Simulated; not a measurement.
[W(OAc)(CO)5]- (C7H3O7W⁻) was relaxed with PBE-D4 (def2-SVP) in these states: charge -1 singlet, charge -1 triplet. The geometries follow in no particular order.

In the def2 sets W takes a core potential; there is no spin–orbit coupling.

A:

```xyz
18

W    -0.925   -0.027    0.751
O     0.665   -0.692   -0.634
C     1.449    0.176   -1.192
C     2.513   -0.460   -2.099
O     1.411    1.408   -1.044
H     3.063    0.319   -2.658
H     2.044   -1.178   -2.802
H     3.229   -1.040   -1.480
C    -2.367    0.546    2.001
O    -3.215    0.904    2.738
C    -0.437   -1.521    2.069
O    -0.215   -2.359    2.855
C    -1.462    1.514   -0.532
O    -1.837    2.394   -1.197
C    -2.263   -1.304   -0.139
O    -3.068   -2.020   -0.595
C     0.375    1.293    1.685
O     1.041    2.047    2.274
```

B:

```csv
atom,x (Å),y (Å),z (Å)
W1,0.7583,0.9402,0.1272
O2,-0.9746,-0.3151,0.0885
C3,-1.1351,-1.5236,-0.4006
C4,-2.3024,-2.2668,0.2578
O5,-0.4513,-2.0440,-1.2825
H6,-2.4722,-3.2370,-0.2452
H7,-3.2220,-1.6489,0.2236
H8,-2.0702,-2.4388,1.3294
C9,2.3088,2.1089,-0.3928
O10,3.2189,2.7771,-0.7309
C11,1.1136,0.7389,2.1632
O12,1.4001,0.6805,3.3074
C13,0.3916,1.1338,-1.9636
O14,0.3661,1.3603,-3.1149
C15,-0.4596,2.5618,0.4599
O16,-1.1236,3.5112,0.6487
C17,1.9500,-0.7280,-0.1670
O18,2.7034,-1.6106,-0.3083
```

Task: Judge from the bond lengths which geometry belongs to which state (an estimate).

Result: A is the charge -1 singlet (W1–O2 2.211 Å, W1–C13 2.076 Å, W1–C11 2.051 Å); B is the charge -1 triplet (W1–O2 2.140 Å, W1–C13 2.131 Å, W1–C11 2.077 Å).

At PBE-D4/def2-SVP the highest occupied level of the charge -1 triplet lies above zero (up to 0.91 eV). It is a level of α spin, whose loss leaves a doublet; that state wasn't run at this geometry and level. The electron is either unbound and held by the finite basis, or the level is raised by self-interaction error. At PBE0-D4/def2-SVP a singlet lies 2.37 eV below the charge -1 triplet.

Of two timed runs behind this (PBE-D4/def2-SVP relaxation; inputs of 18 atoms), the shorter needed 17 s of wall time and the longer 97 s, on 4 threads of Intel Xeon 6975P-C. Launch command: `dft run in.yaml --threads 4 --pin off --events-out ev --progress --plain --max-ram 6963MiB`. The hosts were shared, and the program was a development build.
